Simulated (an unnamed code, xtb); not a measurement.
Relative energy of two structures of CH5F2GaSi

Structure X: a singlet given by its coordinates. Structure Y: `F[SiH2][CH2][GaH][F]`, a singlet. Both are isolated molecules in the gas phase, relaxed with B3LYP-D3(BJ)/def2-SVP; the shapes shown needn't be the lowest conformers.

X (Å):

```xyz
10

C    -0.0326    0.8949   -2.0511
F    -1.1798   -1.3295   -1.0431
F     1.3427   -0.1731    0.5338
Ga    1.0999   -0.5082   -1.1864
Si   -1.6856    0.1208   -1.7311
H    -2.4717   -0.2562   -2.9332
H    -2.5329    0.7926   -0.7159
H     0.2002    1.0086   -3.1203
H     0.1132    1.8543   -1.5325
H     1.9073   -1.7057   -1.7720
```

Close contacts (Å): C1–Ga4 2.00, C1–Si5 1.85, F2–Si5 1.68, F3–Ga4 1.77, Ga4–Si5 2.91, C1–H8 1.10, C1–H9 1.10, Ga4–H10 1.56, Si5–H6 1.49, Si5–H7 1.48.

Y (Å):

```xyz
10

C     0.2199    1.1974   -0.0133
F     1.8453    1.7187    2.2745
F    -0.7223   -1.7315   -0.1752
Ga   -0.8023   -0.1641   -0.9994
Si    1.0221    0.5178    1.5297
H    -0.0040    0.0316    2.4870
H    -0.4669    2.0256    0.2367
H    -1.6446   -0.1626   -2.3129
H     2.0059   -0.5415    1.1896
H     0.9805    1.6154   -0.6966
```

Quicker runs give these differences E(Y) − E(X): GFN2-xTB +3.87 kcal/mol; HF/STO-3G +11.03 kcal/mol (at GFN2-xTB geometries); r2SCAN-D4/def2-SVP +2.96 kcal/mol (at GFN2-xTB geometries).

Q: Estimate E(Y) − E(X) at the level CCSD(T)/def2-SVP + ΔMP2/def2-TZVPP.

A: Too close to call at this level: CCSD(T)/def2-SVP + ΔMP2/def2-TZVPP gives E(Y) − E(X) = +0.77 kcal/mol.

Level by level:

```
                             level               geometry  E(Y) − E(X) (kcal/mol)  departure from the last row (kcal/mol)  job, with rough time for the two
                          GFN2-xTB               GFN2-xTB                     +3.87                                   +3.10                      optimisation
                         HF/STO-3G               GFN2-xTB                    +11.03                                  +10.26              single point, 0.46 s
                r2SCAN-D4/def2-SVP               GFN2-xTB                     +2.96                                   +2.20               single point, 2.6 s
             B3LYP-D3(BJ)/def2-SVP  B3LYP-D3(BJ)/def2-SVP                     +2.57                                   +1.80                optimisation, 38 s
                       HF/def2-SVP  B3LYP-D3(BJ)/def2-SVP                     +1.39                                   +0.62           part of the CCSD(T) run
                      MP2/def2-SVP  B3LYP-D3(BJ)/def2-SVP                     +2.79                                   +2.02           part of the CCSD(T) run
                  CCSD(T)/def2-SVP  B3LYP-D3(BJ)/def2-SVP                     +2.90                                   +2.13                      single point
CCSD(T)/def2-SVP + ΔMP2/def2-TZVPP  B3LYP-D3(BJ)/def2-SVP                     +0.77                                                        single point, 28 s
```

The largest departure from CCSD(T)/def2-SVP + ΔMP2/def2-TZVPP is that of HF/STO-3G, 10.26 kcal/mol. The last row adds to CCSD(T) the change of the MP2 difference between the two basis sets, here −2.13 kcal/mol.

With harmonic frequencies from B3LYP-D3(BJ)/def2-SVP (ideal gas, rigid rotor, one conformer each, 298.15 K, 1 atm): on the last row, ΔE + ΔZPE = +0.67 kcal/mol. A mode under 50 cm⁻¹ makes harmonic enthalpies and free energies unreliable, so none is given.

The correlated steps freeze 17 core orbitals; the filled d shell of Ga is correlated, in a basis made for valence electrons. Programs: unnamed code, xtb 6.7.1; the last row on 2 threads of Intel(R) Xeon(R) 6975P-C (Granite Rapids) on a shared host.
